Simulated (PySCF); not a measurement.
Species: C7H4FNS.
Geometry (GFN2-xTB, Å), atoms numbered from 1 in this order:
```
atom  x, y, z in Å
F1     2.8159    1.6180   -0.2302
C2     2.1859    0.4573   -0.0783
N3     2.8684   -0.6318    0.0526
S4     1.8941   -1.9387    0.2255
C5     0.4271   -1.0050    0.1204
C6    -0.8988   -1.4132    0.1831
C7    -1.8760   -0.4475    0.0711
C8    -1.5516    0.9026   -0.1006
C9    -0.2417    1.3158   -0.1645
C10    0.7630    0.3523   -0.0527
H11   -1.1467   -2.4543    0.3151
H12   -2.9154   -0.7359    0.1165
H13   -2.3479    1.6266   -0.1833
H14    0.0231    2.3534   -0.2968
```

The closed-shell SCF was solved with PySCF and density fitting under several settings on one GFN2-xTB geometry (grid level 2 and gas phase unless stated).

```tsv
settings	basis functions	SCF cycles	E (Eh)	HOMO (eV)	LUMO (eV)	dipole (D)
WP04/pcSseg-1, IEF-PCM acetone, grid level 3	197	15	-835.0232	-8.06	-3.61	5.14
BHandHLYP/pcSseg-1	197	14	-821.6190	-7.73	-0.61	3.98
PBE/pcSseg-0	102	16	-819.8727	-6.10	-2.39	4.00
```

**Question.** Estimate the rows for these settings: (1) HCTH407/6-311G**; (2) WP04/def2-SVPD, start guess huckel.

**Answer.** 
| settings | basis functions | SCF cycles | E (Eh) | HOMO (eV) | LUMO (eV) | dipole (D) |
| --- | --- | --- | --- | --- | --- | --- |
| HCTH407/6-311G** | 212 | 16 | -822.0055 | -5.95 | -2.33 | 3.44 |
| WP04/def2-SVPD, start guess huckel | 242 | 18 | -834.6429 | -8.09 | -3.67 | 3.82 |

**Question.** Over all rows, what range does the HOMO–LUMO gap span?

**Answer.** From 3.62 eV (HCTH407/6-311G**) to 7.12 eV (BHandHLYP/pcSseg-1). The functional of the narrowest has no exact exchange, that of the widest 50 % exact exchange.

Whole jobs, the steps after the SCF included, on an Intel Xeon at 2.70 GHz with one thread, no GPU, shared host:

```csv
settings,work after the SCF,wall time,peak memory
"WP04/pcSseg-1, IEF-PCM acetone, grid level 3","shieldings, ring-centre shieldings, charges and field gradients",68 s,0.99 GiB
BHandHLYP/pcSseg-1,"shieldings, ring-centre shieldings",42 s,1.0 GiB
PBE/pcSseg-0,"shieldings, ring-centre shieldings, charges and field gradients",27 s,0.80 GiB
HCTH407/6-311G**,"shieldings, ring-centre shieldings, charges and field gradients",76 s,0.94 GiB
"WP04/def2-SVPD, start guess huckel","25 singlets by full TDDFT, 2 Tamm–Dancoff triplets, polarisability, density and orbital grids written",2.5 min,1.0 GiB
```

Cycle counts include a coarse-grid stage where the run had one. All basis functions are spherical, in the Pople sets too. WP04 was designed for NMR shieldings or shifts; total energies of different functionals aren't comparable. Geometry: GFN2-xTB; no vibrations or thermal averaging.
